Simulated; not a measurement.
The numbers below are computed, except where a source is named.
Fe III, 24 electrons, occupied as [Ne] 3s2 3p5 3d6 4p1 (not the ground configuration). Code: a radial shooting solver on a logarithmic mesh with Libxc functionals. Model: non-relativistic Kohn-Sham, BLYP, spin-polarised, spherical densities, point nucleus; open shells are filled with parallel spins first.

Normalised radial functions P(r) = r R(r), r in bohr:

| r | 3d down |
|---|---|
| 0.005622 | 0.0000 |
| 0.00738 | 0.0001 |
| 0.009609 | 0.0001 |
| 0.01261 | 0.0003 |
| 0.01642 | 0.0006 |
| 0.02156 | 0.0014 |
| 0.02807 | 0.0028 |
| 0.03685 | 0.0060 |
| 0.04798 | 0.0121 |
| 0.06298 | 0.0243 |
| 0.082 | 0.0465 |
| 0.1076 | 0.0871 |
| 0.1402 | 0.1531 |
| 0.184 | 0.2583 |
| 0.2395 | 0.4012 |
| 0.3144 | 0.5826 |
| 0.4094 | 0.7641 |
| 0.5374 | 0.9100 |
| 0.7054 | 0.9643 |
| 0.9185 | 0.9044 |
| 1.206 | 0.7468 |
| 1.57 | 0.5456 |
| 2.061 | 0.3377 |
| 2.683 | 0.1730 |
| 3.522 | 0.0655 |
| 4.586 | 0.0178 |
| 6.019 | 0.0028 |
| 7.838 | 0.0003 |

3d down: eigenvalue -30.541 eV, 0 radial nodes, <r> = 1.03 bohr, 90 % of the charge inside 1.76 bohr.

Time and hardware: the calculation behind this needed 0.21 s of wall time on one thread of Arm Neoverse N1. The host was shared with other jobs, which can slow a run.
